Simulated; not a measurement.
Species: B V. Configuration: 1s(up 0.5, down 0.5) (fractional occupations, a model configuration).

All-electron calculation, scalar-relativistic Kohn-Sham, SCAN, spin-polarised, spherical densities, finite nucleus; meta-GGA in the generalised Kohn-Sham scheme; Fermi nuclear charge, rms radius 2.406 fm. Program: a radial shooting solver on a logarithmic mesh with Libxc functionals.

Energy parts (eV):
total: -331.956
kinetic: 331.677
electron-nucleus: -671.858
Hartree: 41.867
exchange-correlation: -33.642

Orbitals (lengths in bohr, moments of r in powers of bohr; <r^-3> diverges for s and p1/2; r(90%) holds 90 % of the orbital's charge):
| orbital | occ. | eigenvalue (eV) | <r^-3> | r(90%) | <r^4> |
|---|---|---|---|---|---|
| 1s | 1 | -301.4312 | - | 0.543 | 0.03926 |

The highest occupied level is 1s at -301.43 eV. The density falls to 0.001 e/bohr^3 at r = 1.08 bohr.

Time and hardware: the calculation behind this took 0.08 s of wall time on one thread (processor not recorded).
